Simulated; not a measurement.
The numbers below are computed, except where a source is named.
Species: H I. Configuration: 1s1 (the NIST ground configuration). Level of theory: scalar-relativistic Kohn-Sham, PBE, spin-unpolarised, spherical densities, point nucleus; without spin polarisation the odd electron is poorly described (a radial shooting solver on a logarithmic mesh with Libxc functionals).

Radial electron density D(r) = 4 pi r^2 rho(r):

r (bohr),D(r) (e/bohr)
0.06862,0.01512
0.07989,0.02002
0.093,0.02642
0.1091,0.03520
0.1271,0.04599
0.1479,0.05973
0.1736,0.07806
0.2021,0.09981
0.2352,0.1264
0.2761,0.1602
0.3214,0.1980
0.3741,0.2410
0.4391,0.2910
0.5111,0.3409
0.595,0.3904
0.6983,0.4374
0.8129,0.4722
0.9464,0.4922
1.111,0.4923
1.293,0.4696
1.505,0.4250
1.766,0.3584
2.056,0.2842
2.394,0.2085
2.809,0.1369
3.27,0.08286
3.807,0.04470
4.468,0.02015
5.201,0.008018
6.055,0.002646

D(r) has 1 maximum, at r = 1.03 bohr.

Time and hardware: the run behind this took 0.04 s (wall time) on one thread (processor not recorded).
